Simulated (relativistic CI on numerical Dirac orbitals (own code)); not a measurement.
What each ingredient does to the levels of At III

Base calculation: Dirac-Coulomb-Breit CI, orbitals from a KLI potential per configuration, model QED, valence Slater integrals scaled by 0.85, P86 correlation energy added to each configuration.

CI space (outside the closed core [Xe] 4f14 5d10): 6s²6p³, 6s²6p²6d, 6s6p⁴, 6s²6p²7s, 6s²6p²6f, 6p⁵, 6s²6p²7p, 6s6p³6d, 6s²6p²8s, 6s²6p²5f, 6s²6p²7d, 6s²6p²8p, 6s²6p²9s, 6s²6p²5g, 6s6p³6f, 6s²6p²8d, 6s²6p²9p, 6s²6p²7f, 6s²6p5f6d, 6s6p³7s, 6s²6p6d6f, 6p⁴7s, 6s6p²6d², 6p⁴6d, 6s6p³5f, 6s²6p6d², 6s²6d³, 6s²6d²7s, 6s²6d²6f, 6s²6d²7p, 6s6p6d³, 6s²6p5f², 6s²5f²6d, 6s²5f²7s, 6s²5f²6f, 6s²5f²7p, 6s6p5f²6d, 6s²6p6f², 6s²6d6f², 6s²6f²7s, 6s²6f³, 6s²6f²7p, 6s6p6d6f², 6p³6d², 6p²6d³, 6p²6d²7s, 6p²6d²6f, 6p²6d²7p, 6s²6p7s², 6s²6d7s², 6s²6f7s², 6s²7s²7p, 6s6p6d7s², 6s²6p6d7s, 6s²6d6f7s, 6s²6d7s7p, 6s6p6d²7s. Double excitations out of closed p, d and f shells are left out; levels of such configurations are missing from the list, as are those of other unlisted configurations, and high levels can miss mixing partners. These lack a partner that the ground configuration has and come out too high: 6s²6p²8s, 6s²6p²5f, 6s²6p²7d, 6s²6p²8p, 6s²6p²9s.

The lowest level and the first level of each name with at least 55 % of one term (blank where a level has no safe partner in the second run):

| Level | Base (cm⁻¹) | Shift (cm⁻¹) |
| --- | --- | --- |
| 6s²6p³ ⁴S°3/2 | 0.0 | 0.0 |
| 6s²6p³ ²D°5/2 | 29278.8 | +1217.8 |
| 6s²6p³ ²P°1/2 | 37822.8 | +1650.9 |
| 6s²6p³ ²P°3/2 | 61661.5 | +2526.9 |
| 6s²6p²7s ⁴P3/2 | 122491.7 |  |
| 6s²6p²6d ⁴F7/2 | 123882.2 | -80.8 |
| 6s²6p²6d ²P1/2 | 139364.4 |  |
| 6s²6p²7p ²P°3/2 | 159118.8 |  |
| 6s²6p²7p ²D°5/2 | 160603.8 |  |

For a near-neutral ion this model can misplace configurations by up to about 10,000 cm⁻¹ (more where the count of f electrons changes) and terms by 10 to 25 % of their spread. Rates follow the energies as ν³ (E1, M1) or ν⁵ (E2), so they and the lifetimes can be off by large factors. The fine structure of a lone outer electron comes out too small, for d and f at times inverted, and misplaced configurations move strength between like terms.

(1) One thing was changed in a second run, which moved the levels as shown. Which?
A. QED terms removed
B. only the first 3 configurations
C. Breit term removed
D. no correlation estimate
E. valence Slater integrals scaled by 0.75

Results:

(1) B. Only the first 3 configurations. With fewer configurations the levels that remain lose their mixing partners.

LS names give the leading component of a level, which can be under half, so a name can repeat, a term be missing and a line seem to break the LS rules.

Of two timed runs behind this, the shorter took 0.37 s of wall time and the longer 12 s, on one thread of Intel Xeon 6975P-C (Granite Rapids). The hosts were shared with other jobs.
